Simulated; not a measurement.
Consider the ligand exchange at the Si–C bond: `FC[SiH2]CI` + NH₃ → `N[SiH2]CF` + `CI`.

Computed with an electronic-structure code on PBE0-D4/def2-TZVP structures; ΔE is electronic, products minus reactants. CCSD(T)/CBS is the MP2 limit (def2-TZVPP, def2-QZVPP) plus CCSD(T) − MP2 in def2-TZVPP, frozen cores. This one scheme is used for every species. DFT in def2-TZVPP. B3LYP here is the variant with VWN-RPA as its local correlation; programs differ in this. def2 core potentials past Kr. For I outer-core shells are correlated without core-valence functions, which leaves a few kJ/mol of doubt a bond. Each species was taken in one conformer, which may not be the lowest.

| level | ΔE (kJ/mol) | difference from CCSD(T)/CBS |
| --- | --- | --- |
| PBE-D4 | -40.1 | 2.9 |
| r2SCAN-D4 | -47.4 | -4.4 |
| PBE0-D4 | -43.1 | -0.1 |
| B3LYP-D4 | -48.3 | -5.3 |
| ωB97X-V | -48.3 | -5.3 |
| ωB97M-V | -47.1 | -4.1 |
| B2PLYP | -52.7 | -9.7 |
| PBE | -45.5 | -2.5 |
| r2SCAN | -48.8 | -5.8 |
| PBE0 | -48.1 | -5.1 |
| B3LYP | -57.0 | -14.0 |
| HF/def2-TZVPP | -66.7 | -23.7 |
| MP2/def2-TZVPP | -43.6 | -0.6 |
| SCS-MP2/def2-TZVPP | -48.1 | -5.1 |
| CCSD/def2-TZVPP | -48.0 | -5.0 |
| CCSD(T)/def2-TZVPP | -44.5 | -1.5 |
| HF/def2-QZVPP | -67.2 | -24.2 |
| MP2/def2-QZVPP | -42.9 | 0.1 |
| SCS-MP2/def2-QZVPP | -47.7 | -4.7 |
| HF/CBS(def2) | -67.3 | -24.3 |
| MP2/CBS(def2) | -42.1 | 0.9 |
| CCSD/CBS(def2) | -46.5 | -3.5 |
| CCSD(T)/CBS | -43.0 | 0 |

Largest T1 diagnostic among the species: 0.011.

The D4 term adds +8.8 kJ/mol with B3LYP and +5.0 kJ/mol with PBE0; it sums over pairs of atoms, weighted by their polarisabilities, and B3LYP, whose exchange is more repulsive, gets the larger term. In def2-TZVPP, CCSD(T) changes the Hartree–Fock value by +22.3 kJ/mol (the triples alone add +3.5 kJ/mol) and MP2 changes it by +23.2 kJ/mol.

CCSD(T)/CBS has its own doubt, a few kJ/mol and more with outer-core shells, so smaller differences from it don't rank the levels.

Wall-clock times of runs on species here (4 to 11 atoms): PBE0-D4/def2-TZVPP single point (4 runs), 0.46 to 5.5 s each; r2SCAN-D4/def2-TZVPP single point (4 runs), 1.4 to 7 s each; wB97M-V/def2-TZVPP single point (4 runs), 1.9 to 19 s each; CCSD(T)/def2-QZVPP single point (2 runs), 10 to 63 s each. They ran on 2 to 4 threads of various AMD EPYC and Arm Neoverse processors. The hosts were shared, and the program was a development build.
